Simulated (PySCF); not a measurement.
**Computed properties of SiFClBr₂, SMILES F[Si](Cl)(Br)Br**

SiFClBr2, SMILES Br[Si](Cl)(F)Br. The structure is a stationary point at B3LYP-D3(BJ)/def2-SVP. All values are computed for the isolated molecule unless a solvent is named; none is compared with measurement here.

**Structure.** The optimised structure has Cs symmetry. All 9 harmonic modes at B3LYP-D3(BJ)/def2-SVP (PySCF) are real, so it is a minimum. With heavy atoms numbered as in [F:1][Si:2]([Cl:3])([Br:4])[Br:5], the shortest bond between them is F1–Si2 at 1.610 Å and the longest Si2–Br5 at 2.202 Å.

**Vibrations.** The strongest infrared lines (harmonic, unscaled, degenerate partners summed) lie at 524 cm⁻¹ (226 km/mol, Si 85 %, Br 14 %), 605 cm⁻¹ (198 km/mol, Si 68 %, Cl 30 %), 925 cm⁻¹ (125 km/mol, F 56 %, Si 44 %). The softest mode is at 110 cm⁻¹ and the zero-point energy is 4.7 kcal/mol.

**Electronic structure.** HF/def2-TZVP (PySCF) places the frontier levels at -11.92 and 2.53 eV, a gap of 14.45 eV, and gives a dipole moment of 0.80 D and a mean polarisability of 66.4 bohr³. PBE/def2-TZVP (PySCF) at the same geometry gives -7.64 and -2.20 eV, so its gap is 9.01 eV narrower. An orbital gap is neither the optical nor the fundamental gap.

**Excitations.** TDDFT-B3LYP/def2-SVPD (PySCF) has S1 at 5.89 eV (210 nm, f = 0.010, weak); the most intense of the 10 singlets computed lies at 7.20 eV (f = 0.06). T1 (TDA) is at 5.49 eV. TDDFT-PBE/def2-SVPD (PySCF) puts S1 at 5.45 eV. No vertical singlet excitation falls in the visible range (under 3.1 eV).

**NMR.** GIAO shifts at B3LYP/pcSseg-1 (PySCF) (non-relativistic, atoms alike by connectivity averaged): ²⁹Si at 21.0 ppm against TMS; ¹⁹F at -77.0 ppm against CFCl3. Without spin–orbit terms, shifts of atoms bonded to Cl or Br come out too high.

**Solvation.** SMD-M06-2X/6-31G* (PySCF) gives -0.3 kcal/mol in water, -4.5 kcal/mol in 1-octanol, -4.6 kcal/mol in methanol (1 M in both phases, gas-phase geometry); methanol and 1-octanol hold the molecule about equally well, and both better than water.
